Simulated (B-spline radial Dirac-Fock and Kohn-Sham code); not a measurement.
**Elastic scattering of 16.5 keV electrons by atomic berkelium**

Level of theory: relativistic (Dirac) partial waves in the static field of the Dirac-Fock atom with Furness-McCarthy exchange, without polarisation or absorption potentials; a radial B-spline solver.

```
θ (°)  dσ/dΩ (Å²/sr)  Sherman function
    5           5.40             0.000
   10          0.690             0.001
   15          0.209             0.005
   20         0.0867             0.008
   25         0.0450             0.003
   30         0.0271            -0.012
   35         0.0177            -0.032
   40         0.0123            -0.048
   45        0.00890            -0.051
   50        0.00668            -0.034
   55        0.00512             0.004
   60        0.00399             0.059
   65        0.00314             0.124
   70        0.00250             0.189
   75        0.00200             0.242
   80        0.00163             0.271
   85        0.00134             0.261
   90        0.00114             0.202
   95        0.00101             0.094
  100       0.000933            -0.048
  105       0.000912            -0.194
  110       0.000935            -0.316
  115       0.000996            -0.396
  120        0.00109            -0.433
  125        0.00120            -0.436
  130        0.00133            -0.416
  135        0.00147            -0.381
  140        0.00161            -0.340
  145        0.00175            -0.295
  150        0.00188            -0.250
  155        0.00199            -0.205
  160        0.00209            -0.162
  165        0.00217            -0.120
  170        0.00223            -0.079
  175        0.00227            -0.039
```

The total elastic cross section is 0.874 Å², the first transport cross section 0.0291 Å² and the second, weighted with (3/2) sin²θ, 0.0475 Å². The mean deflection is ⟨1 − cos θ⟩ = 0.0333, and 0.93 % of the collisions scatter beyond 90°.

On this grid of angles the cross section has a minimum near 105°.

Phase shifts modulo π (rad) for κ = −1 to −5: 1.099, -0.754, 1.176, 0.305, -0.326.

Values without a named source are computed, but for edge energies of neutral atoms, which are taken from tables.
